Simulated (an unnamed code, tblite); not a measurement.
Removing and adding an electron: SiH2Me(nBu) (C5H14Si). Total charge 0; singlet. Geometry: PBE-D4/def2-SVP. The unnamed code, gas phase; energy differences of separate SCF runs; the oxidised species was run as a doublet alone; the reduced species was run as a doublet alone.

Cartesian coordinates in Å:
```
Si -2.0518 0.4527 -0.0738
H -2.4094 1.0916 -1.3948
H -2.6453 -0.9361 -0.0738
C -2.7906 1.4631 1.3452
H -2.3827 2.4946 1.3505
H -2.5584 0.9982 2.3252
H -3.8934 1.5333 1.2541
C -0.1635 0.3293 0.0743
C 0.5162 -0.4631 -1.0541
C 2.0501 -0.5221 -0.9654
C 2.5876 -1.2690 0.2570
H 0.2438 1.3655 0.1129
H 0.0641 -0.1201 1.0665
H 0.1143 -1.5018 -1.0716
H 0.2331 -0.0189 -2.0337
H 2.4398 -1.0041 -1.8885
H 2.4524 0.5160 -0.9751
H 3.6955 -1.3132 0.2507
H 2.2857 -0.7821 1.2073
H 2.2123 -2.3139 0.2870
```

The xTB rows come from tblite. Correlated methods freeze 10 core orbitals. The rows differ in basis, and correlated rows in double-zeta sets carry the largest basis error. HOMO above LUMO, or a gap near zero within one spin, warns that the state may not be the lowest or that an electron is smeared out.

```csv
level,−HOMO (eV),vertical IE (eV),−LUMO (eV),vertical EA (eV),HOMO–LUMO gap (eV),IE − EA (eV),remarks
GFN1-xTB,11.65,14.21,4.94,2.37,6.72,11.84,–
GFN2-xTB,10.58,13.24,4.45,1.21,6.13,12.02,–
HF/def2-SVP,–,9.70,–,–,–,–,–
LDA (SPW92)/def2-TZVP,6.98,9.65,0.07,–,6.90,–,gap within one spin near zero (+1 doublet)
LDA (SPW92)/def2-TZVPD,6.98,–,0.47,-0.84,6.51,–,"HOMO above zero (-1 doublet), gap within one spin near zero (-1 doublet)"
PBE-D4/def2-TZVP,6.87,9.57,-0.15,–,7.02,–,–
PBE-D4/def2-TZVPD,6.88,–,0.37,-0.94,6.51,–,"HOMO above zero (-1 doublet), gap within one spin near zero (-1 doublet)"
PBE0-D4/def2-TZVP,8.12,9.93,-0.94,–,9.06,–,–
PBE0-D4/def2-TZVPD,8.13,–,-0.27,-1.15,8.39,–,HOMO above zero (-1 doublet)
MP2/def2-SVP,–,10.34,–,–,–,–,–
CCSD/def2-SVP,–,10.23,–,–,–,–,–
CCSD(T)/def2-SVP,–,10.19,–,–,–,–,–
```

   A HOMO above zero means that the electron is unbound at that level or that self-interaction error raises the level; the energy of removing that electron tells which. Raw xTB energy differences between charge states are shifted by several eV; the methods need an empirical correction for them. A negative affinity means that the extra electron isn't bound; its size then hangs on the basis.

Cost (inputs of 20 atoms): wall time on Intel Xeon at 2.5 GHz. For example: PBE-D4/def2-TZVP single point in the unnamed code (2 runs), 6 to 20 s each on 4 threads; PBE0-D4/def2-TZVP single point in the unnamed code (2 runs), 9 to 28 s each on 4 threads; PBE-D4/def2-TZVPD single point in the unnamed code (2 runs), 10 to 33 s each on 4 threads; PBE0-D4/def2-TZVPD single point in the unnamed code (2 runs), 16 s to 3.4 min each on 4 threads; CCSD(T)/def2-SVP single point in the unnamed code (2 runs), 52 s to 4.6 min each on 4 threads. Each time covers all that its run computed. The hosts were shared, so the times are rough. The unnamed code was a development build.
